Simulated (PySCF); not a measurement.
NTi (SMILES [N]#[Ti]), doublet, at a GFN2-xTB geometry (such geometries of metal compounds can be far from the true shape).

Here is a job for PySCF.
```python
from pyscf import gto, scf, dft

mol = gto.M(
    atom='''
Ti   -0.000000   -0.000000   -0.413706
N     0.000000    0.000000    1.300220
''',
    basis='aug-cc-pvdz',
    charge=0,
    spin=1,
    verbose=4,
)

mf = dft.UKS(mol)
mf.xc = 'b3lyp'
mf.disp = 'd3bjm'
mf.kernel()
```

**Question.** What does this run give for the HOMO energy, total energy, number of basis functions, nuclear repulsion energy, Mulliken (on the basis functions themselves) charges in atom order, dipole moment?

**Answer.** 
```yaml
HOMO energy: -5.13 eV
total_energy: -24602.8778 eV
number_of_basis_functions: 82
nuclear_repulsion_energy: 47.5477 Eh
Mulliken (on the basis functions themselves) charges in atom order: Ti1 0.41, N2 -0.41
dipole_moment: 4.38 D
```

These values belong to the state on which the SCF converged, which isn't shown to be the lowest.
